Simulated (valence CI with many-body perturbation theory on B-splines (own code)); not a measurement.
**Sg⁹³⁺: calculated level list**

Level of theory: valence CI with perturbative core correlation (CI+MBPT): three valence electrons over a frozen Dirac-Fock core [Ne], radial functions for each j: 11 s, 11 p, 10 d, 8 f, 5 g, 2 h, with the one-electron correlation potential Σ1 (screened to all orders), the two-electron term Σ2, the three-electron term Σ3, Breit, model QED; selected single and double excitations, second order for the rest, scaled by the run's own slope (own B-spline code, finite nucleus).

No measured spectrum was set against this ion. As an estimate, large intervals hold to a few tenths of a per cent, small ones and those within an open d or f shell to about a per cent.

Levels 1 to 45 of 174, with energies above the lowest level, (3s^2 3p1/2) J=1/2. "Leading %" is the weight of the configuration and term that name the level; weights of strongly mixed levels are sums over their largest components and can fall short, so below about 35 % the name and the second component can differ from the true leading terms, or belong to a minority configuration. In the jj column 3d3/2^4 stands for four electrons in 3d with j = 3/2. Lifetimes count E1, E2, E3, M1 and M2 decay at the calculated energies, and are blank where another channel may lead or the interval is too uncertain; long ones can be off by a factor of two.

| No. | Configuration | Term | J | E (Ry) | Leading % | Lifetime | g | Leading jj |
| --- | --- | --- | --- | --- | --- | --- | --- | --- |
| 1 | 3s2.3p | 2P° | 1/2 | 0.00 | 100 |  | 0.620 | 3s^2 3p1/2 (100 %) |
| 2 | 3s.3p2 | 4P | 1/2 | 22.68 | 46 | 9.74 ps | 1.990 | 3s 3p1/2^2 (100 %) |
| 3 | 3s2.3p | 2P° | 3/2 | 163.26 | 99 | 10.8 ps | 1.303 | 3s^2 3p3/2 (99 %) |
| 4 | 3s.3p2 | 4P | 3/2 | 182.00 | 84 | 1.48 ps | 1.568 | 3s 3p1/2 3p3/2 (98 %) |
| 5 | 3s.3p2 | 2D | 5/2 | 184.22 | 65 | 21.5 ps | 1.302 | 3s 3p1/2 3p3/2 (100 %) |
| 6 | 3s2.3d | 2D | 3/2 | 185.81 | 35 | 96.8 fs | 0.959 | 3s 3p1/2 3p3/2 (64 %) |
| 7 | 3s.3p2 | 2P | 1/2 | 187.77 | 67 | 9.77 fs | 1.297 | 3s 3p1/2 3p3/2 (100 %) |
| 8 | 3s2.3d | 2D | 3/2 | 191.48 | 62 | 6.69 fs | 0.843 | 3s^2 3d3/2 (62 %) |
| 9 | 3s.3p.3d | 4F° | 3/2 | 206.22 | 67 | 8.65 ps | 0.578 | 3s 3p1/2 3d3/2 (93 %) |
| 10 | 3s.3p.3d | 2F° | 5/2 | 208.62 | 38 | 12.4 ps | 0.984 | 3s 3p1/2 3d3/2 (100 %) |
| 11 | 3p3 | 2P° | 3/2 | 208.96 | 31 | 173 fs | 1.165 | 3p1/2^2 3p3/2 (62 %) |
| 12 | 3s.3p.3d | 4D° | 1/2 | 212.14 | 52 | 12.9 fs | 0.413 | 3s 3p1/2 3d3/2 (100 %) |
| 13 | 3s.3p.3d | 4D° | 3/2 | 213.95 | 20 | 6.81 fs | 1.247 | 3s 3p1/2 3d3/2 (69 %) |
| 14 | 3s2.3d | 2D | 5/2 | 220.88 | 99 | 459 fs | 1.173 | 3s^2 3d5/2 (99 %) |
| 15 | 3p2.3d | 2D | 3/2 | 233.42 | 44 | 2.68 ps | 0.766 | 3p1/2^2 3d3/2 (99 %) |
| 16 | 3s.3p.3d | 4P° | 5/2 | 240.04 | 38 | 473 fs | 1.336 | 3s 3p1/2 3d5/2 (100 %) |
| 17 | 3s.3p.3d | 2F° | 7/2 | 241.93 | 42 | 534 fs | 1.208 | 3s 3p1/2 3d5/2 (100 %) |
| 18 | 3s.3p.3d | 2F° | 5/2 | 243.17 | 49 | 492 fs | 1.017 | 3s 3p1/2 3d5/2 (100 %) |
| 19 | 3s.3p.3d | 2P° | 3/2 | 243.46 | 40 | 249 fs | 1.113 | 3s 3p1/2 3d5/2 (99 %) |
| 20 | 3p2.3d | 2D | 5/2 | 266.88 | 37 | 471 fs | 1.173 | 3p1/2^2 3d5/2 (99 %) |
| 21 | 3s.3p2 | 4P | 5/2 | 346.55 | 65 | 40.4 fs | 1.429 | 3s 3p3/2^2 (100 %) |
| 22 | 3s.3p2 | 2S | 1/2 | 351.01 | 67 | 13.3 fs | 1.941 | 3s 3p3/2^2 (100 %) |
| 23 | 3s.3p2 | 2P | 3/2 | 351.84 | 57 | 6.57 fs | 1.173 | 3s 3p3/2^2 (100 %) |
| 24 | 3p3 | 2D° | 5/2 | 369.65 | 41 | 36.4 fs | 1.191 | 3s 3p3/2 3d3/2 (59 %) |
| 25 | 3p3 | 4S° | 3/2 | 370.99 | 32 | 15.9 fs | 1.399 | 3p1/2 3p3/2^2 (58 %) |
| 26 | 3s.3p.3d | 4P° | 1/2 | 372.09 | 78 | 16.5 fs | 2.128 | 3s 3p3/2 3d3/2 (94 %) |
| 27 | 3s.3p.3d | 4D° | 3/2 | 372.40 | 31 | 7.74 fs | 1.225 | 3s 3p3/2 3d3/2 (68 %) |
| 28 | 3s.3p.3d | 2F° | 7/2 | 372.89 | 48 | 17.7 fs | 1.178 | 3s 3p3/2 3d3/2 (99 %) |
| 29 | 3p3 | 2P° | 1/2 | 373.22 | 63 | 12.4 fs | 0.603 | 3p1/2 3p3/2^2 (63 %) |
| 30 | 3p3 | 2D° | 5/2 | 373.60 | 35 | 8.40 fs | 1.101 | 3s 3p3/2 3d3/2 (64 %) |
| 31 | 3s.3p.3d | 2D° | 3/2 | 376.72 | 53 | 5.76 fs | 1.014 | 3s 3p3/2 3d3/2 (90 %) |
| 32 | 3s.3p.3d | 2F° | 5/2 | 377.95 | 47 | 4.74 fs | 1.003 | 3s 3p3/2 3d3/2 (77 %) |
| 33 | 3s.3p.3d | 2P° | 1/2 | 379.07 | 48 | 4.48 fs | 0.613 | 3s 3p3/2 3d3/2 (70 %) |
| 34 | 3p2.3d | 2F | 5/2 | 393.02 | 43 | 29.3 fs | 0.942 | 3p1/2 3p3/2 3d3/2 (85 %) |
| 35 | 3p2.3d | 4F | 3/2 | 394.18 | 40 | 16.3 fs | 0.853 | 3p1/2 3p3/2 3d3/2 (96 %) |
| 36 | 3p2.3d | 4D | 1/2 | 394.62 | 80 | 13.0 fs | 0.162 | 3p1/2 3p3/2 3d3/2 (99 %) |
| 37 | 3p2.3d | 2G | 7/2 | 395.19 | 58 | 14.3 fs | 0.983 | 3p1/2 3p3/2 3d3/2 (99 %) |
| 38 | 3s.3d2 | 4F | 3/2 | 397.19 | 39 | 9.10 fs | 0.795 | 3s 3d3/2^2 (58 %) |
| 39 | 3p2.3d | 4F | 5/2 | 397.66 | 25 | 10.3 fs | 1.072 | 3p1/2 3p3/2 3d3/2 (72 %) |
| 40 | 3p2.3d | 2P | 1/2 | 398.17 | 25 | 13.9 fs | 1.718 | 3p1/2 3p3/2 3d3/2 (70 %) |
| 41 | 3s.3d2 | 4F | 3/2 | 400.10 | 30 | 5.88 fs | 0.878 | 3p1/2 3p3/2 3d3/2 (62 %) |
| 42 | 3s.3p.3d | 4F° | 9/2 | 400.95 | 100 | 19.1 ps | 1.303 | 3s 3p3/2 3d5/2 (100 %) |
| 43 | 3s.3d2 | 4F | 5/2 | 401.71 | 23 | 4.93 fs | 1.051 | 3s 3d3/2^2 (57 %) |
| 44 | 3s.3p.3d | 2D° | 5/2 | 403.51 | 44 | 65.4 fs | 1.328 | 3s 3p3/2 3d5/2 (100 %) |
| 45 | 3s.3d2 | 4P | 1/2 | 403.74 | 36 | 5.06 fs | 1.968 | 3s 3d3/2^2 (70 %) |

The ionisation energy to 3s2 1S_0 of the next ion comes out as 16828 eV (NIST: 16800 ± 400 eV (theoretical)). All 174 levels together are meant to be complete up to 691.41 Ry.

Run time: the run behind this took 55 s (wall time) on one thread of Intel Xeon 6975P-C (Granite Rapids). The host was shared with other jobs.
